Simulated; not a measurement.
A set of 12 reactions (ligand exchange), with CCSD(T)/CBS values in kJ/mol:

| reaction | ΔE |
| --- | --- |
| `CB[CH2][SbH2]` + `[SH][GeH3]` → `CB[S][GeH3]` + `[CH3][SbH2]` | -55.0 |
| `FBO[SiH2][SiH3]` + `C=N` → `C=NBF` + `O[SiH2][SiH3]` | 68.3 |
| `CC[N](C)[Hf]([OH])([OH])[N](C)CC` + H–F → `CC[N](C)[Hf]([OH])([OH])[F]` + `CCNC` | -116.5 |
| `OB/[C]([AlH2])=C\Cl` + `[SiH3]S` → `OBS[SiH3]` + `[AlH2]/[CH]=C/Cl` | -46.2 |
| `C[S][AlH][OH]` + H–F → `C[S][AlH][F]` + H₂O | -48.1 |
| `[NH2][Ga]([OH])[OH]` + H₂Se → `[OH][Ga]([OH])[SeH]` + NH₃ | -66.7 |
| `OP([SiH3])S` + `NCN` → `NCN[SiH3]` + `OPS` | -35.7 |
| `C#C[SiH2][GeH3]` + H₂S → `C#C[SiH2]S` + GeH₄ | -37.8 |
| `C/N=C(\C)[SiH3]` + `[AlH2][SeH]` → `[AlH2][Se][SiH3]` + `C/C=N/C` | -91.2 |
| `C#CB(C)CCl` + H–F → `CB(F)CCl` + `C#C` | -88.8 |
| `C[C](=N)[SnH3]` + `N=C=O` → `O=C=[N][SnH3]` + `CC=N` | -70.6 |
| `OP([SiH3])S` + NH₃ → `NP(O)S` + SiH₄ | -5.1 |

Gas-phase electronic energies from the program, PBE0-D4/def2-TZVP geometries. CCSD(T)/CBS is the MP2 limit (def2-TZVPP, def2-QZVPP) plus CCSD(T) − MP2 in def2-TZVPP, frozen cores. This one scheme is used for every species. Double bonds are as drawn, so ΔE can hold a change between cis and trans. Functionals use def2-TZVPP. B3LYP here is the variant with VWN-RPA as its local correlation; programs differ in this. def2 core potentials past Kr. For Ga, Ge, Hf, Sb, Se, Sn outer-core shells are correlated without core-valence functions, which leaves a few kJ/mol of doubt a bond. Scalar relativity is left out up to krypton. Each species was taken in one conformer, which may not be the lowest.

(1) Give the mean, mean absolute and largest difference (level minus CCSD(T)/CBS, kJ/mol) for: r2SCAN-D4, PBE0-D4, B3LYP-D4, ωB97X-V, PBE, HF/def2-TZVPP, MP2/def2-TZVPP, CCSD/def2-TZVPP, CCSD(T)/def2-TZVPP, HF/def2-QZVPP, MP2/def2-QZVPP, SCS-MP2/def2-QZVPP, HF/CBS(def2), MP2/CBS(def2). (Estimate.)

The largest T1 diagnostic in the set is 0.018, for `N=C=O` (customary mark 0.02).

CCSD(T)/CBS is a level of theory with its own doubt, and the functionals carry their triple-zeta basis error, so these figures describe this set and don't rank the functionals.

## Answers

(1) Computed: 
```
             level   mean  mean absolute  largest
         r2SCAN-D4   -2.6            5.1    -17.7
           PBE0-D4   -0.4            5.8    -12.4
          B3LYP-D4   -2.0            3.6    -12.5
           ωB97X-V   -3.4            4.3    -18.8
               PBE   -1.5            8.8    -22.9
     HF/def2-TZVPP  -13.5           15.9    -45.4
    MP2/def2-TZVPP   -0.2            3.1      8.7
   CCSD/def2-TZVPP   -1.5            3.4     -7.6
CCSD(T)/def2-TZVPP    0.4            1.8     -3.5
     HF/def2-QZVPP  -13.8           16.5    -46.3
    MP2/def2-QZVPP   -0.5            3.1      6.9
SCS-MP2/def2-QZVPP   -2.8            3.4     -8.6
      HF/CBS(def2)  -13.8           16.6    -46.5
     MP2/CBS(def2)   -0.6            3.2      8.2
```

Wall-clock times of runs on species here (2 to 29 atoms): PBE0-D4/def2-TZVPP single point (44 runs), 0.15 to 4.8 s each on 2 to 11 threads, plus one NVIDIA H100 GPU for 2 of the runs; wB97X-V/def2-TZVPP single point (44 runs), 0.4 to 13 s each on 2 to 11 threads, plus one NVIDIA H100 GPU for 2 of the runs; MP2/def2-QZVPP single point (33 runs), 5.5 to 43 s each on 2 to 11 threads, plus one NVIDIA H100 GPU for 3 of the runs; PBE0-D4/def2-TZVP vibrational analysis (33 runs), 0.8 s to 2.5 min each on 2 to 4 threads, plus one NVIDIA H100 GPU for one of the runs. They ran on various AMD EPYC, Arm Neoverse and Intel Xeon processors (where recorded). Some hosts and some GPUs were shared with other jobs. The program was a development build.
